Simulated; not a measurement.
(1) Predict a relaxed structure of trans-PdMe2(CNMe)2 (C6H12N2Pd), charge 0, singlet, at PBE-D4/def2-SVP.

Answers

(1) 
```
atom   x (Å)   y (Å)   z (Å)
 Pd1  -0.006  -0.013   0.009
  C2  -1.872  -0.043  -1.050
  H3  -1.872   0.796  -1.778
  H4  -2.737   0.084  -0.369
  H5  -2.008  -0.992  -1.608
  C6  -0.811   1.039   1.408
  N7  -1.303   1.690   2.266
  C8  -1.887   2.466   3.285
  H9  -2.641   3.162   2.861
 H10  -1.115   3.060   3.816
 H11  -2.394   1.811   4.023
 C12   1.871   0.041   1.049
 H13   2.450   0.913   0.676
 H14   2.465  -0.877   0.868
 H15   1.735   0.154   2.143
 C16   0.801  -1.064  -1.390
 N17   1.296  -1.707  -2.252
 C18   1.885  -2.470  -3.278
 H19   2.958  -2.209  -3.391
 H20   1.372  -2.287  -4.245
 H21   1.812  -3.552  -3.043
```
The metal has 4 neighbours: C 2.15 Å, C 1.93 Å, C 2.15 Å, C 1.93 Å. This is one stationary point.

In the def2 sets Pd takes a core potential; there is no spin–orbit coupling. The relaxation made no stability test and no search for a lower SCF solution.

Time and hardware: the PBE-D4/def2-SVP relaxation behind this (21 atoms in its input) took 6.5 s (wall time) on 4 threads of Intel Xeon 6975P-C. Launch command: `dft run in.yaml --threads 4 --pin off --events-out ev --progress --plain --max-ram 8704MiB`. The host was shared, so the time is rough. The program was a development build.
